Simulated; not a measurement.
Gas-phase electronic energies from the program, PBE0-D4/def2-TZVP geometries. CCSD(T)/CBS is the MP2 limit (def2-TZVPP, def2-QZVPP) plus CCSD(T) − MP2 in def2-TZVPP, frozen cores. This one scheme is used for every species. Functionals use def2-TZVPP. B3LYP here is the variant with VWN-RPA as its local correlation; programs differ in this. One conformer a species, not always the lowest.

Reaction (ligand exchange at the Al–N bond): `C[O][Al]([NH2])[SH]` + H₂S → `C[O][Al]([SH])[SH]` + NH₃

`C[O][Al]([NH2])[SH]`:

Z-matrix (Å, degrees):
```
C
O 1 1.392
H 1 1.095 2 110.2
H 1 1.095 2 110.3 3 -119.1
H 1 1.098 2 112.8 3 120.4
Al 2 1.680 1 137.8 3 -122.1
S 6 2.186 2 121.7 1 -0.2
N 6 1.756 2 118.8 1 179.8
H 7 1.344 6 92.7 2 -0.4
H 8 1.006 6 124.3 2 -0.1
H 8 1.006 6 124.9 2 179.8
```

H₂S:

Z-matrix (Å, degrees):
```
S
H 1 1.341
H 1 1.341 2 92.3
```

`C[O][Al]([SH])[SH]`:

Cartesian coordinates in Å:
```
C -1.582 -1.013 0.256
O -0.640 -0.284 -0.478
Al 0.797 0.511 -0.142
S 1.576 0.543 1.892
S 1.846 1.500 -1.767
H -2.566 -0.542 0.171
H -1.656 -2.031 -0.139
H -1.327 -1.078 1.320
H 2.648 1.272 1.536
H 0.904 1.122 -2.650
```

NH₃:

```xyz
4

N     0.182   -0.214   -0.012
H    -0.441   -0.296    0.781
H     0.655    0.677    0.072
H    -0.396   -0.166   -0.841
```

```
             level  ΔE (kJ/mol)  difference from CCSD(T)/CBS
            PBE-D4        -31.9                         -5.3
         r2SCAN-D4        -28.3                         -1.7
           PBE0-D4        -31.6                         -5.0
          B3LYP-D4        -23.6                          3.0
           ωB97X-V        -24.9                          1.7
           ωB97M-V        -24.8                          1.8
            B2PLYP        -23.4                          3.2
               PBE        -30.8                         -4.2
            r2SCAN        -28.1                         -1.5
              PBE0        -30.5                         -3.9
             B3LYP        -21.6                          5.0
     HF/def2-TZVPP        -21.2                          5.4
    MP2/def2-TZVPP        -27.3                         -0.7
SCS-MP2/def2-TZVPP        -23.7                          2.9
   CCSD/def2-TZVPP        -22.9                          3.7
CCSD(T)/def2-TZVPP        -25.0                          1.6
     HF/def2-QZVPP        -19.5                          7.1
    MP2/def2-QZVPP        -27.7                         -1.1
SCS-MP2/def2-QZVPP        -24.3                          2.3
      HF/CBS(def2)        -19.3                          7.3
     MP2/CBS(def2)        -28.9                         -2.3
    CCSD/CBS(def2)        -24.5                          2.1
       CCSD(T)/CBS        -26.6                            0
```

Largest T1 diagnostic among the species: 0.012.

In def2-TZVPP, CCSD(T) changes the Hartree–Fock value by −3.8 kJ/mol (the triples alone add −2.1 kJ/mol) and MP2 changes it by −6.1 kJ/mol.

CCSD(T)/CBS has its own doubt, a few kJ/mol and more with outer-core shells, so smaller differences from it don't rank the levels.

Wall times of runs on species here (3 to 11 atoms): B97M-V/def2-TZVPP single point (3 runs), 0.55 to 9 s each on 2 to 4 threads; PBE-D4/def2-TZVPP single point (4 runs), 0.2 to 3.8 s each on 2 to 4 threads; r2SCAN-D4/def2-TZVPP single point (4 runs), 0.45 to 7 s each on 2 to 4 threads; wB97M-V/def2-TZVPP single point (4 runs), 0.7 to 17 s each on 2 to 4 threads; CCSD(T)/def2-QZVPP single point (2 runs), 8 to 10 s each on 2 threads; PBE0-D4/def2-TZVP relaxation (4 runs), 0.6 to 36 s each on 2 to 4 threads, plus one NVIDIA H100 GPU for one of the runs. They ran on AMD EPYC 7R13 or Arm Neoverse V1 (where recorded). Some hosts and some GPUs were shared, and the program was a development build.
